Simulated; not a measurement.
Lr II, configuration [Rn] 5f14 7s1 6d1 (not the ground configuration).

Calculated with a radial shooting solver on a logarithmic mesh with Libxc functionals: non-relativistic Kohn-Sham, revPBE, spin-unpolarised, spherical densities, point nucleus; relativity is left out, which matters for an element this heavy.

Energy parts (Ry):
total: -67126.2877
kinetic: 67114.2327
electron-nucleus: -159278.1237
Hartree: 26088.0419
exchange-correlation: -1050.4386

Orbitals (lengths in bohr, moments of r in powers of bohr; r(max) is where P^2 peaks):
| orbital | occ. | eigenvalue (Ry) | r(max) | <1/r> | <r^4> | <r> |
|---|---|---|---|---|---|---|
| 1s | 2 | -9335.550 | 0.009744 | 102.4 | 2.078e-07 | 0.01467 |
| 2s | 2 | -1656.507 | 0.05256 | 24.41 | 0.00003191 | 0.06113 |
| 2p | 6 | -1608.803 | 0.04062 | 24.46 | 0.00001965 | 0.05148 |
| 3s | 2 | -432.9245 | 0.1410 | 9.711 | 0.0009905 | 0.1509 |
| 3p | 6 | -408.9966 | 0.1318 | 9.683 | 0.0008491 | 0.1427 |
| 3d | 10 | -364.3033 | 0.1022 | 9.648 | 0.0005288 | 0.1230 |
| 4s | 2 | -115.5787 | 0.3031 | 4.500 | 0.01760 | 0.3155 |
| 4p | 6 | -104.0820 | 0.2989 | 4.431 | 0.01767 | 0.3132 |
| 4d | 10 | -82.53150 | 0.2850 | 4.297 | 0.01728 | 0.3057 |
| 4f | 14 | -52.31085 | 0.2365 | 4.099 | 0.01509 | 0.2858 |
| 5s | 2 | -25.67504 | 0.6052 | 2.159 | 0.2781 | 0.6328 |
| 5p | 6 | -20.90173 | 0.6182 | 2.071 | 0.3243 | 0.6532 |
| 5d | 10 | -12.37342 | 0.6485 | 1.876 | 0.4793 | 0.7070 |
| 6s | 2 | -3.73064 | 1.301 | 0.8913 | 7.874 | 1.443 |
| 6p | 6 | -2.42115 | 1.421 | 0.7860 | 13.43 | 1.624 |
| 5f | 14 | -2.11117 | 0.7353 | 1.426 | 2.032 | 0.9226 |
| 6d | 1 | -0.65008 | 1.926 | 0.5045 | 108.3 | 2.538 |
| 7s | 1 | -0.62405 | 3.469 | 0.3130 | 450.5 | 3.940 |
| 7p | 0 | -0.41287 | 4.220 | 0.2522 | 1063 | 4.865 |

The highest occupied level is 7s at -8.491 eV. Virial ratio -V/T = 2.00018. Summed over all electrons, <r^2> = 74.89 bohr^2, which gives a Langevin (diamagnetic) susceptibility term of -59.3 x 10^-6 cm^3/mol. The density falls to 0.001 e/bohr^3 at r = 4.68 bohr. The electron density at the nucleus is 7.917e+05 e/bohr^3.

Timing: the run behind this took 0.23 s (wall time) on one thread (processor not recorded).
